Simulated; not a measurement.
Species: C4H2, charge 0, singlet. C4H2 (SMILES C#CC#C).
B3LYP-D3(BJ)/def2-TZVP minimum from the program:
```xyz
6

C      0.0000     0.0000    -1.8866
C      0.0000     0.0000    -0.6818
C      0.0000     0.0000     0.6818
C      0.0000     0.0000     1.8866
H      0.0000     0.0000    -2.9488
H      0.0000     0.0000     2.9488
```
Charge 0, spin multiplicity 1.

Property: enthalpy of formation at 298 K (by atomisation, with harmonic B3LYP-D3(BJ) thermal terms and the atoms' measured values of the G2/97 table; no spin-orbit terms), in kcal/mol. Radicals and triplets start from unrestricted determinants; spin-orbit coupling is neglected. CBS(X,Y): correlation extrapolated as X^-3, Hartree-Fock from the larger set (Q,5: extrapolated as (X+1)exp(-9√X)). A bracket is a step between two methods taken in the basis named. The functionals are non-relativistic, so their misses hold any scalar relativity. Double hybrids freeze cores in their MP2 part. '+ core + X2C': CCSD(T) terms for core correlation (cc-pwCVTZ) and scalar relativity (cc-pVTZ-DK). For partners of very few electrons the exact lower level stands in for a higher one. The restricted determinant of C4H2 (C#CC#C, singlet) is unstable towards broken spin symmetry in at least one set run.

Measured: 110.0 kcal/mol, 460.4 kJ/mol (Active Thermochemical Tables 1.112 (ions: stationary electron), as tabulated in the package chemicals); atomic spin-orbit terms, which the calculations lack, would raise the computed values.

### Question
How far off this value is PBE/def2-TZVPD, in which direction, and which of these levels come nearer: r2SCAN/def2-TZVPD, B3LYP/def2-TZVPD, wB97M-V/def2-TZVPD, B2PLYP/def2-TZVPD, CCSD(T)/CBS(cc-pVQZ,cc-pV5Z) + core + X2C?

### Answer
PBE gives 80.3 kcal/mol, 29.7 kcal/mol below it. Errors of the others: r2SCAN/def2-TZVPD -1.7; B3LYP/def2-TZVPD 2.8; wB97M-V/def2-TZVPD 2.2; B2PLYP/def2-TZVPD 2.9; CCSD(T)/CBS(cc-pVQZ,cc-pV5Z) + core + X2C 0.8; CCSD(T)/CBS(cc-pVQZ,cc-pV5Z) + [CCSDT(Q) - CCSD(T)]/cc-pVDZ + core + X2C -0.2 kcal/mol. Nearer than PBE: r2SCAN/def2-TZVPD, B3LYP/def2-TZVPD, wB97M-V/def2-TZVPD, B2PLYP/def2-TZVPD, CCSD(T)/CBS(cc-pVQZ,cc-pV5Z) + core + X2C, CCSD(T)/CBS(cc-pVQZ,cc-pV5Z) + [CCSDT(Q) - CCSD(T)]/cc-pVDZ + core + X2C.
